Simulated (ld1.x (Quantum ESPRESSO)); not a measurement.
## Te (Z = 52) TM: all-electron and pseudo phase curves

| Quantity | Value |
| --- | --- |
| Element | tellurium (Te) |
| Generator | ld1.x (Quantum ESPRESSO) 7.5 |
| Type | norm-conserving Troullier–Martins (Kleinman–Bylander form) |
| Functional | Wu–Cohen |
| Relativity | fully relativistic |
| Frozen core | [Kr] |
| Valence charge | 16 |
| Reference configuration | 4d10 5s2 5p4 |
| Partial waves | 5s (bound): rc 1.45 bohr; 5p (bound): rc 1.55 bohr; 4d (bound): rc 1.40 bohr |
| Local potential | all-electron potential smoothed inside 1.30 bohr (lloc = -1) |
| Core correction | none |

Open shells are filled in proportion to 2j + 1 (rel_dist='average').

The phase is arctan(r·u′/u) with u = r·R(r), unwrapped; energies in Ry, scanned from -5 to 5 Ry. A pole is an energy at which the radial function vanishes at the test radius. The pseudo phase is shifted by a multiple of π to meet the all-electron one at the reference energy, and phase errors are pseudo minus all-electron; the curves can meet again beyond the range given. Levels narrower than the energy grid can be missing from the lists of poles.

Problem. For each channel, where are the poles, and over which energies does the pseudopotential scatter like the atom?

Solution.

```csv
channel,radius (bohr),reference energy (Ry),"poles, all-electron","poles, pseudo",unbroken range about the reference energy with phases within 0.05 rad,phase error 1 Ry above the reference energy (rad)
s,1.70,-1.11,none,4.94,below 4.9,-0.006
p1/2,1.70,-0.48,none,-0.93,-0.8 to 0.3,+0.082
p3/2,1.70,-0.42,none,-1.23,-1.0 to 0.5,+0.062
d3/2,1.70,-3.12,-2.46,-2.46,below 3.5,+0.001
d5/2,1.70,-3.01,-2.32,-2.32,below 3.7,+0.001
```

Note: ghost states, extra bound levels that the all-electron valence spectrum of the same l lacks: s at -116.5 eV, p3/2 at -17.2 eV, p1/2 at -12.9 eV. A true bound ghost makes a file unfit for plane-wave use.

Phases in the s channel:

```csv
E (Ry),all-electron,pseudo
-5.00,1.220,1.221
-4.74,1.204,1.204
-4.48,1.187,1.186
-4.22,1.167,1.165
-3.96,1.144,1.142
-3.70,1.118,1.116
-3.44,1.088,1.086
-3.18,1.052,1.050
-2.92,1.011,1.009
-2.66,0.961,0.959
-2.40,0.901,0.899
-2.14,0.827,0.825
-1.88,0.734,0.733
-1.62,0.618,0.617
-1.36,0.472,0.472
-1.10,0.291,0.291
-0.84,0.079,0.078
-0.58,-0.153,-0.155
-0.32,-0.381,-0.386
-0.06,-0.585,-0.592
0.20,-0.755,-0.764
0.46,-0.892,-0.903
0.72,-1.000,-1.014
0.98,-1.087,-1.102
1.24,-1.157,-1.173
1.50,-1.214,-1.232
1.76,-1.261,-1.280
2.02,-1.301,-1.322
2.28,-1.335,-1.357
2.54,-1.364,-1.388
2.80,-1.390,-1.415
3.06,-1.412,-1.440
3.32,-1.432,-1.462
3.58,-1.450,-1.482
3.84,-1.466,-1.501
4.10,-1.481,-1.519
4.36,-1.494,-1.535
4.62,-1.507,-1.552
4.88,-1.518,-1.567
```

Run time: the run behind this took 2.8 s on one thread (processor not recorded).
